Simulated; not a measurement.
Species: Es XXXIV. Configuration: [Kr] 4d10 4f14 5s2 5p4 (the NIST ground configuration). Calculated with a radial shooting solver on a logarithmic mesh with Libxc functionals: scalar-relativistic Kohn-Sham, PBE, spin-polarised, spherical densities, point nucleus; open shells are filled with parallel spins first (spin-orbit coupling, left out, can overturn this in heavy ions).

Unscreened Slater integrals over Kohn-Sham orbitals (eV). They are taken over the spin-up orbitals.

| integral | value |
|---|---|
| F0(5p,5p) | 41.253 |
| F2(5p,5p) | 22.175 |
| F0(5p,5s) | 42.980 |
| G1(5p,5s) | 28.284 |
| F0(5p,4f) | 50.300 |
| F2(5p,4f) | 16.745 |
| G2(5p,4f) | 5.0077 |
| G4(5p,4f) | 4.7524 |
| F0(5s,5s) | 45.088 |
| F0(5s,4f) | 53.949 |
| G3(5s,4f) | 6.2828 |
| F0(4f,4f) | 81.889 |
| F2(4f,4f) | 42.947 |
| F4(4f,4f) | 27.912 |
| F6(4f,4f) | 20.384 |

Derived for the open shells (J is the average intra-shell exchange parameter used in DFT+U). 5p: J = F2/5 = 4.435 eV.

The calculation behind this took 0.41 s of wall time on one thread of Intel Xeon Platinum 8259CL. The host was shared with other jobs.
